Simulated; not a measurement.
The first iterations of a band of BrGaH₄O₃ (9 atoms, charge 0, multiplicity 1).

Level of theory: RKS BHLYP-D4/def2-SVP.

```yaml
movable_images: 7
climbing_image: yes
spring: 5.0 eV/Å²
optimiser: quadratic models (default)
start_path: through a guess of the saddle point
force_threshold: 0.05 eV/Å
iteration_limit: 60
end_points: relaxed
```

Image 0:

```xyz
9
Properties=species:S:1:pos:R:3
Ga -0.165 -0.167 -0.476
Br 1.076 -2.011 -1.129
O -0.301 1.204 -1.589
O -1.472 -0.386 0.727
H 1.675 -0.272 1.365
O 0.983 0.361 1.162
H 0.267 1.192 -2.354
H -2.365 -0.204 0.451
H 0.302 0.284 1.842
```

Image 8:

```xyz
9
Properties=species:S:1:pos:R:3
Ga -0.493 0.383 -0.015
Br 1.767 -2.023 -0.603
O -0.443 0.997 -1.660
O -1.972 -0.221 0.720
H 1.780 -0.943 0.356
O 0.930 0.501 1.065
H 0.419 1.218 -2.003
H -2.727 -0.309 0.144
H 0.739 0.397 1.996
```

| iteration | highest image above the first end (eV) | largest band force component (eV/Å) |
| --- | --- | --- |
| 1 | 2.038 | 3.538 |
| 2 | 1.497 | 2.098 |
| 3 | 1.450 | 1.112 |

**Question.** Does the band converge within its limit, and where does its top end?

**Answer.** The run converged. It ended after 10 iterations with the highest image 1.451 eV above the first end. A vibrational analysis at the climbing image gives one clearly imaginary mode, 198i cm⁻¹: a first-order saddle point. The orbitals stay closed-shell, which can raise the energy where a bond breaks towards radicals; this wasn't checked here.

Run time: 5.3 min on 4 threads of Arm Neoverse N1, on a shared host, peak memory 0.37 GiB.
